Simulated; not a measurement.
Relaxation of C10H24F2N6Zr⁺, that is cis-ZrF2(guanMe)2 with one electron fewer with UKS PBE-D4/def2-SVP.

```sh
$ dft run in.yaml --threads 2 --pin off --events-out ev --progress --plain --max-ram 32768MiB --backend cuda --devices 0, --max-vram 18GiB
```

```yaml
crystal:
  periodic: [false, false, false]
  atoms:
    - {symbol: Zr, position_ang: [1.330798, -0.000966, 1.329150]}
    - {symbol: F, position_ang: [1.433286, -0.836673, 3.091330]}
    - {symbol: F, position_ang: [3.093993, 0.832841, 1.431905]}
    - {symbol: N, position_ang: [-0.893204, 0.390115, 1.381975]}
    - {symbol: C, position_ang: [-2.059306, -0.385713, 1.024519]}
    - {symbol: C, position_ang: [-0.765790, 1.709868, 1.151487]}
    - {symbol: N, position_ang: [-1.831677, 2.585091, 1.050915]}
    - {symbol: C, position_ang: [-3.040592, 2.402287, 1.831927]}
    - {symbol: C, position_ang: [-1.783282, 3.749225, 0.187598]}
    - {symbol: N, position_ang: [0.527404, 2.073470, 1.023965]}
    - {symbol: C, position_ang: [1.039618, 3.393261, 1.325630]}
    - {symbol: H, position_ang: [-2.620618, 0.053467, 0.167049]}
    - {symbol: H, position_ang: [-2.782354, -0.510164, 1.863787]}
    - {symbol: H, position_ang: [-1.733644, -1.406020, 0.733999]}
    - {symbol: H, position_ang: [-2.873536, 1.633786, 2.607225]}
    - {symbol: H, position_ang: [-3.301880, 3.352972, 2.348283]}
    - {symbol: H, position_ang: [-3.916619, 2.100404, 1.213107]}
    - {symbol: H, position_ang: [-0.930084, 3.665923, -0.508830]}
    - {symbol: H, position_ang: [-1.689707, 4.706335, 0.750291]}
    - {symbol: H, position_ang: [-2.713750, 3.803344, -0.420437]}
    - {symbol: H, position_ang: [2.078616, 3.294595, 1.699320]}
    - {symbol: H, position_ang: [1.085161, 4.062708, 0.435724]}
    - {symbol: H, position_ang: [0.439995, 3.918015, 2.104319]}
    - {symbol: N, position_ang: [1.017809, -2.074295, 0.524361]}
    - {symbol: C, position_ang: [1.312026, -3.395790, 1.036342]}
    - {symbol: C, position_ang: [1.149364, -1.710403, -0.768189]}
    - {symbol: N, position_ang: [1.046880, -2.584261, -1.835054]}
    - {symbol: C, position_ang: [0.178118, -3.744432, -1.789336]}
    - {symbol: C, position_ang: [1.831485, -2.404348, -3.042062]}
    - {symbol: N, position_ang: [1.386123, -0.391526, -0.894319]}
    - {symbol: C, position_ang: [1.034606, 0.386835, -2.060538]}
    - {symbol: H, position_ang: [2.088391, -3.924541, 0.437231]}
    - {symbol: H, position_ang: [0.418499, -4.060482, 1.080937]}
    - {symbol: H, position_ang: [1.685394, -3.299457, 2.075681]}
    - {symbol: H, position_ang: [-0.519567, -3.658660, -0.937414]}
    - {symbol: H, position_ang: [-0.428358, -3.794973, -2.721025]}
    - {symbol: H, position_ang: [0.736176, -4.704227, -1.695478]}
    - {symbol: H, position_ang: [2.609616, -1.639170, -2.872940]}
    - {symbol: H, position_ang: [1.215962, -2.099557, -3.919404]}
    - {symbol: H, position_ang: [2.344449, -3.357099, -3.302535]}
    - {symbol: H, position_ang: [0.747398, 1.408061, -1.734773]}
    - {symbol: H, position_ang: [1.876113, 0.508498, -2.781462]}
    - {symbol: H, position_ang: [0.176691, -0.048343, -2.624270]}
basis:
  gaussian: {orbitals: def2-SVP, fitting: {mean_field: def2-universal-jkfit}}
total_charge: 1
magnetization: {spin_polarized: true, initial_magnetization: 1}
hamiltonian: {xc: pbe, dispersion: d4}
scf: {lower_state_search: "off"}
output: {orbitals: {seedname: orbitals}}
relax: {f_tol: 0.03, max_steps: 70}
```

It took 72 s on 2 threads of AMD EPYC 7R13 on a shared host and a share (18 GiB) of an NVIDIA H100 80GB HBM3, peak host memory 0.92 GiB.

Positions (Å) and forces (eV/Å) at steps 1, 2, 3, 4, 5, 6 of 11:

```xyz
43
step=1 energy=-26369.4028 eV
Zr    1.331   -0.001    1.329    1.247    0.001    1.249
F     1.433   -0.837    3.091   -0.152    0.209   -0.537
F     3.094    0.833    1.432   -0.537   -0.209   -0.152
N    -0.893    0.390    1.382    0.013   -0.490   -0.578
C    -2.059   -0.386    1.025   -0.077   -0.005    0.031
C    -0.766    1.710    1.151   -1.230    1.338   -0.087
N    -1.832    2.585    1.051    0.591   -0.548    0.024
C    -3.041    2.402    1.832   -0.299   -0.121    0.145
C    -1.783    3.749    0.188    0.090    0.293   -0.134
N     0.527    2.073    1.024    0.250   -0.032    0.282
C     1.040    3.393    1.326    0.049    0.117    0.064
H    -2.621    0.053    0.167    0.054    0.110    0.133
H    -2.782   -0.510    1.864    0.089   -0.014   -0.006
H    -1.734   -1.406    0.734    0.063   -0.019    0.107
H    -2.874    1.634    2.607   -0.045    0.050    0.045
H    -3.302    3.353    2.348    0.060   -0.062   -0.045
H    -3.917    2.100    1.213    0.079    0.047    0.002
H    -0.930    3.666   -0.509   -0.036    0.030   -0.034
H    -1.690    4.706    0.750   -0.019   -0.086   -0.013
H    -2.714    3.803   -0.420    0.049   -0.045    0.065
H     2.079    3.295    1.699    0.010   -0.064   -0.084
H     1.085    4.063    0.436   -0.004   -0.083    0.005
H     0.440    3.918    2.104   -0.065   -0.088   -0.102
N     1.018   -2.074    0.524    0.282    0.029    0.255
C     1.312   -3.396    1.036    0.064   -0.117    0.048
C     1.149   -1.710   -0.768   -0.090   -1.334   -1.239
N     1.047   -2.584   -1.835    0.026    0.547    0.594
C     0.178   -3.744   -1.789   -0.135   -0.293    0.089
C     1.831   -2.404   -3.042    0.146    0.120   -0.299
N     1.386   -0.392   -0.894   -0.575    0.490    0.013
C     1.035    0.387   -2.061    0.031    0.005   -0.078
H     2.088   -3.925    0.437   -0.102    0.088   -0.065
H     0.418   -4.060    1.081    0.005    0.083   -0.005
H     1.685   -3.299    2.076   -0.084    0.065    0.011
H    -0.520   -3.659   -0.937   -0.034   -0.030   -0.036
H    -0.428   -3.795   -2.721    0.065    0.044    0.049
H     0.736   -4.704   -1.695   -0.013    0.086   -0.019
H     2.610   -1.639   -2.873    0.045   -0.050   -0.045
H     1.216   -2.100   -3.919    0.002   -0.046    0.079
H     2.344   -3.357   -3.303   -0.045    0.063    0.060
H     0.747    1.408   -1.735    0.107    0.018    0.064
H     1.876    0.508   -2.781   -0.006    0.014    0.089
H     0.177   -0.048   -2.624    0.133   -0.110    0.054
43
step=2 energy=-26369.5975 eV
Zr    1.382   -0.001    1.380   -0.115    0.000   -0.114
F     1.416   -0.845    3.116   -0.071    0.079   -0.101
F     3.118    0.841    1.415   -0.102   -0.079   -0.071
N    -0.876    0.396    1.293    0.035   -0.285   -0.154
C    -2.070   -0.370    1.022   -0.068    0.103   -0.050
C    -0.771    1.736    1.135   -0.459    0.518   -0.137
N    -1.833    2.602    1.050    0.361   -0.326    0.034
C    -3.055    2.394    1.814   -0.179    0.003    0.055
C    -1.780    3.795    0.219    0.000    0.181   -0.050
N     0.533    2.090    1.049    0.179   -0.238    0.245
C     1.044    3.412    1.328   -0.013    0.058    0.019
H    -2.723    0.121    0.253    0.187   -0.143    0.224
H    -2.697   -0.542    1.935    0.175    0.016   -0.159
H    -1.760   -1.376    0.660   -0.043    0.064    0.048
H    -2.903    1.619    2.586   -0.007    0.028   -0.006
H    -3.320    3.336    2.340    0.020   -0.016   -0.013
H    -3.918    2.107    1.174    0.042    0.022    0.016
H    -0.931    3.737   -0.486   -0.026    0.001    0.009
H    -1.692    4.733    0.812   -0.006   -0.048   -0.014
H    -2.712    3.859   -0.382    0.017   -0.013    0.021
H     2.073    3.312    1.727   -0.023    0.021   -0.021
H     1.118    4.047    0.415    0.005   -0.041    0.025
H     0.411    3.957    2.066    0.051   -0.031   -0.054
N     1.043   -2.091    0.530    0.246    0.237    0.182
C     1.315   -3.415    1.041    0.019   -0.058   -0.013
C     1.133   -1.737   -0.774   -0.138   -0.515   -0.463
N     1.046   -2.601   -1.837    0.035    0.325    0.362
C     0.210   -3.790   -1.786   -0.051   -0.181   -0.001
C     1.814   -2.396   -3.056    0.056   -0.003   -0.179
N     1.297   -0.397   -0.877   -0.153    0.285    0.037
C     1.032    0.372   -2.071   -0.050   -0.102   -0.068
H     2.050   -3.963    0.409   -0.054    0.031    0.051
H     0.398   -4.045    1.114    0.025    0.041    0.005
H     1.713   -3.317    2.071   -0.021   -0.021   -0.023
H    -0.496   -3.730   -0.938    0.009   -0.001   -0.026
H    -0.391   -3.851   -2.719    0.021    0.013    0.017
H     0.798   -4.731   -1.698   -0.014    0.049   -0.006
H     2.588   -1.624   -2.902   -0.006   -0.028   -0.007
H     1.177   -2.106   -3.921    0.016   -0.022    0.042
H     2.336   -3.340   -3.321   -0.014    0.016    0.020
H     0.674    1.378   -1.761    0.047   -0.064   -0.042
H     1.947    0.540   -2.696   -0.158   -0.015    0.173
H     0.263   -0.116   -2.726    0.223    0.141    0.187
43
step=3 energy=-26369.6571 eV
Zr    1.372   -0.001    1.371   -0.188   -0.001   -0.187
F     1.349   -0.815    3.111   -0.024   -0.021    0.131
F     3.114    0.811    1.348    0.131    0.021   -0.024
N    -0.868    0.396    1.232    0.014    0.024   -0.062
C    -2.053   -0.383    0.988   -0.084    0.089   -0.016
C    -0.776    1.748    1.113    0.060    0.051    0.084
N    -1.829    2.612    1.038    0.042   -0.045   -0.019
C    -3.061    2.403    1.793   -0.054    0.000   -0.018
C    -1.766    3.832    0.238   -0.023    0.052    0.005
N     0.538    2.094    1.089   -0.060   -0.130    0.038
C     1.047    3.420    1.354   -0.023   -0.003   -0.023
H    -2.745    0.113    0.265    0.101   -0.129    0.110
H    -2.628   -0.588    1.926    0.100    0.022   -0.123
H    -1.739   -1.375    0.597   -0.057    0.036    0.005
H    -2.924    1.619    2.558    0.010   -0.011   -0.014
H    -3.317    3.342    2.327    0.009    0.006   -0.003
H    -3.921    2.136    1.141    0.015    0.004    0.005
H    -0.920    3.789   -0.470   -0.002   -0.002    0.014
H    -1.677    4.750    0.858    0.000   -0.027   -0.007
H    -2.698    3.913   -0.360    0.004   -0.001    0.005
H     2.064    3.325    1.785   -0.029    0.023    0.002
H     1.155    4.027    0.426    0.002   -0.022    0.031
H     0.394    3.987    2.054    0.063   -0.026   -0.020
N     1.083   -2.095    0.535    0.038    0.131   -0.059
C     1.341   -3.422    1.044   -0.023    0.003   -0.023
C     1.111   -1.749   -0.778    0.083   -0.050    0.059
N     1.034   -2.611   -1.832   -0.019    0.045    0.042
C     0.229   -3.827   -1.772    0.005   -0.052   -0.023
C     1.793   -2.404   -3.063   -0.018    0.000   -0.054
N     1.236   -0.396   -0.869   -0.062   -0.024    0.014
C     0.998    0.384   -2.054   -0.016   -0.089   -0.084
H     2.038   -3.993    0.391   -0.020    0.026    0.063
H     0.409   -4.025    1.151    0.031    0.022    0.002
H     1.771   -3.330    2.061    0.002   -0.023   -0.029
H    -0.481   -3.782   -0.927    0.014    0.002   -0.002
H    -0.368   -3.905   -2.705    0.005    0.001    0.004
H     0.845   -4.748   -1.683   -0.007    0.027    0.000
H     2.561   -1.624   -2.924   -0.014    0.011    0.010
H     1.144   -2.134   -3.924    0.005   -0.004    0.015
H     2.323   -3.345   -3.319   -0.003   -0.006    0.009
H     0.611    1.378   -1.741    0.005   -0.036   -0.056
H     1.938    0.586   -2.628   -0.122   -0.021    0.099
H     0.275   -0.108   -2.748    0.110    0.128    0.101
43
step=4 energy=-26369.6762 eV
Zr    1.371   -0.001    1.370   -0.017    0.000   -0.017
F     1.305   -0.768    3.137   -0.017    0.007    0.024
F     3.139    0.763    1.304    0.024   -0.007   -0.017
N    -0.858    0.395    1.179   -0.050    0.067    0.068
C    -2.041   -0.382    0.938   -0.017   -0.001    0.014
C    -0.768    1.753    1.110    0.156   -0.144   -0.102
N    -1.819    2.615    1.034   -0.081    0.068   -0.009
C    -3.068    2.389    1.760    0.025    0.010   -0.004
C    -1.747    3.857    0.265   -0.002   -0.022    0.034
N     0.548    2.088    1.104   -0.062   -0.021    0.037
C     1.067    3.410    1.366    0.016    0.010   -0.018
H    -2.752    0.117    0.245    0.011   -0.029   -0.003
H    -2.588   -0.611    1.883    0.015    0.005   -0.033
H    -1.737   -1.365    0.522   -0.015    0.013   -0.011
H    -2.947    1.584    2.506   -0.003    0.009   -0.024
H    -3.328    3.316    2.314   -0.010   -0.009    0.002
H    -3.916    2.145    1.084    0.015    0.006    0.002
H    -0.890    3.834   -0.430   -0.007    0.001    0.016
H    -1.671    4.758    0.911   -0.001   -0.013   -0.006
H    -2.670    3.949   -0.344    0.002    0.001    0.006
H     2.082    3.311    1.799   -0.004    0.011    0.009
H     1.183    4.011    0.435    0.001   -0.005    0.019
H     0.421    3.985    2.064    0.021   -0.002    0.004
N     1.098   -2.089    0.545    0.037    0.022   -0.062
C     1.353   -3.412    1.064   -0.018   -0.009    0.017
C     1.108   -1.753   -0.771   -0.101    0.145    0.156
N     1.030   -2.615   -1.822   -0.009   -0.068   -0.081
C     0.256   -3.853   -1.753    0.034    0.022   -0.002
C     1.760   -2.391   -3.070   -0.004   -0.010    0.025
N     1.183   -0.395   -0.859    0.067   -0.067   -0.050
C     0.948    0.383   -2.042    0.014    0.000   -0.016
H     2.048   -3.991    0.419    0.004    0.002    0.021
H     0.419   -4.009    1.178    0.019    0.005    0.001
H     1.785   -3.316    2.079    0.009   -0.011   -0.004
H    -0.441   -3.828   -0.897    0.016   -0.001   -0.007
H    -0.353   -3.941   -2.677    0.006   -0.001    0.002
H     0.897   -4.757   -1.677   -0.006    0.013   -0.001
H     2.509   -1.589   -2.947   -0.024   -0.009   -0.003
H     1.087   -2.143   -3.918    0.002   -0.006    0.015
H     2.311   -3.320   -3.329    0.002    0.009   -0.010
H     0.535    1.368   -1.738   -0.011   -0.013   -0.015
H     1.895    0.609   -2.587   -0.033   -0.005    0.015
H     0.254   -0.112   -2.755   -0.003    0.029    0.010
43
step=5 energy=-26369.6844 eV
Zr    1.374   -0.001    1.373    0.109    0.000    0.109
F     1.264   -0.724    3.161    0.010    0.033   -0.068
F     3.163    0.719    1.264   -0.068   -0.033    0.010
N    -0.854    0.393    1.152   -0.055    0.065    0.002
C    -2.033   -0.382    0.895    0.022   -0.035   -0.004
C    -0.759    1.751    1.088    0.082   -0.119    0.072
N    -1.808    2.617    1.017   -0.053    0.055   -0.030
C    -3.068    2.377    1.721    0.034   -0.009   -0.003
C    -1.727    3.879    0.283    0.001   -0.038    0.026
N     0.557    2.082    1.117   -0.031    0.024   -0.040
C     1.082    3.399    1.393    0.020    0.001   -0.022
H    -2.738    0.111    0.194   -0.027    0.028   -0.033
H    -2.587   -0.615    1.833   -0.018   -0.005    0.009
H    -1.727   -1.365    0.479    0.011   -0.005   -0.010
H    -2.962    1.547    2.443   -0.008    0.033   -0.030
H    -3.330    3.288    2.300   -0.003   -0.017   -0.010
H    -3.907    2.158    1.025    0.014    0.009    0.013
H    -0.860    3.876   -0.401   -0.007    0.004    0.013
H    -1.661    4.762    0.954   -0.004   -0.013   -0.010
H    -2.642    3.985   -0.336    0.008    0.011    0.002
H     2.091    3.294    1.838    0.004   -0.005    0.006
H     1.213    4.004    0.467    0.000    0.004    0.005
H     0.436    3.975    2.087   -0.011    0.003    0.015
N     1.111   -2.083    0.554   -0.040   -0.024   -0.032
C     1.379   -3.402    1.079   -0.023   -0.001    0.020
C     1.086   -1.751   -0.762    0.072    0.118    0.082
N     1.013   -2.616   -1.812   -0.030   -0.055   -0.054
C     0.273   -3.875   -1.733    0.026    0.038    0.001
C     1.721   -2.378   -3.070   -0.003    0.009    0.034
N     1.156   -0.393   -0.855    0.002   -0.065   -0.055
C     0.904    0.384   -2.035   -0.004    0.035    0.023
H     2.072   -3.981    0.434    0.015   -0.003   -0.011
H     0.451   -4.002    1.208    0.005   -0.004   -0.001
H     1.824   -3.299    2.088    0.006    0.005    0.004
H    -0.412   -3.869   -0.867    0.013   -0.004   -0.007
H    -0.345   -3.977   -2.649    0.002   -0.011    0.008
H     0.941   -4.761   -1.667   -0.010    0.013   -0.004
H     2.446   -1.552   -2.961   -0.030   -0.033   -0.008
H     1.028   -2.155   -3.910    0.012   -0.009    0.014
H     2.296   -3.291   -3.332   -0.009    0.017   -0.003
H     0.492    1.368   -1.729   -0.010    0.005    0.011
H     1.845    0.613   -2.587    0.008    0.005   -0.017
H     0.203   -0.106   -2.741   -0.033   -0.028   -0.027
43
step=6 energy=-26369.6914 eV
Zr    1.382   -0.001    1.382    0.114    0.000    0.114
F     1.249   -0.690    3.182    0.013    0.029   -0.077
F     3.184    0.684    1.249   -0.077   -0.029    0.013
N    -0.848    0.388    1.126   -0.038    0.015    0.012
C    -2.020   -0.385    0.827    0.026   -0.006    0.006
C    -0.748    1.746    1.082    0.004   -0.036    0.019
N    -1.796    2.616    1.005   -0.007    0.025   -0.020
C    -3.068    2.368    1.683    0.012   -0.017   -0.007
C    -1.698    3.893    0.302    0.002   -0.023    0.015
N     0.568    2.076    1.128   -0.021    0.020   -0.024
C     1.097    3.389    1.418    0.015    0.000    0.002
H    -2.708    0.116    0.115   -0.019    0.040   -0.020
H    -2.597   -0.633    1.747   -0.016    0.000    0.003
H    -1.702   -1.360    0.403    0.017   -0.002   -0.001
H    -2.980    1.522    2.388   -0.001    0.025   -0.026
H    -3.335    3.267    2.279   -0.001   -0.019   -0.015
H    -3.895    2.170    0.968    0.018    0.009    0.021
H    -0.818    3.906   -0.365   -0.018    0.000    0.014
H    -1.645    4.760    0.995   -0.005   -0.018   -0.018
H    -2.601    4.015   -0.333    0.014    0.007    0.009
H     2.103    3.276    1.867    0.002   -0.009    0.000
H     1.234    4.003    0.500   -0.001    0.000    0.002
H     0.452    3.960    2.118   -0.016    0.003    0.009
N     1.122   -2.077    0.565   -0.024   -0.020   -0.022
C     1.405   -3.392    1.094    0.001    0.000    0.015
C     1.080   -1.746   -0.751    0.019    0.036    0.005
N     1.002   -2.615   -1.799   -0.020   -0.025   -0.008
C     0.292   -3.889   -1.704    0.015    0.023    0.002
C     1.683   -2.369   -3.070   -0.007    0.017    0.013
N     1.130   -0.389   -0.849    0.012   -0.015   -0.039
C     0.836    0.387   -2.021    0.005    0.006    0.026
H     2.103   -3.966    0.450    0.009   -0.003   -0.016
H     0.484   -4.002    1.229    0.002    0.000   -0.001
H     1.853   -3.282    2.101    0.000    0.009    0.002
H    -0.376   -3.900   -0.825    0.014    0.000   -0.018
H    -0.342   -4.007   -2.608    0.009   -0.007    0.014
H     0.981   -4.760   -1.651   -0.018    0.018   -0.005
H     2.391   -1.527   -2.979   -0.026   -0.024   -0.001
H     0.971   -2.167   -3.898    0.021   -0.009    0.018
H     2.275   -3.271   -3.336   -0.014    0.019   -0.001
H     0.416    1.364   -1.704   -0.001    0.002    0.017
H     1.759    0.631   -2.596    0.003    0.000   -0.016
H     0.123   -0.110   -2.711   -0.020   -0.040   -0.018
```

In the def2 sets Zr takes a core potential; there is no spin–orbit coupling. Single mean-field runs in def2-SVP are fitted with def2-universal-jkfit. The name describes the singlet; other states may take another shape.
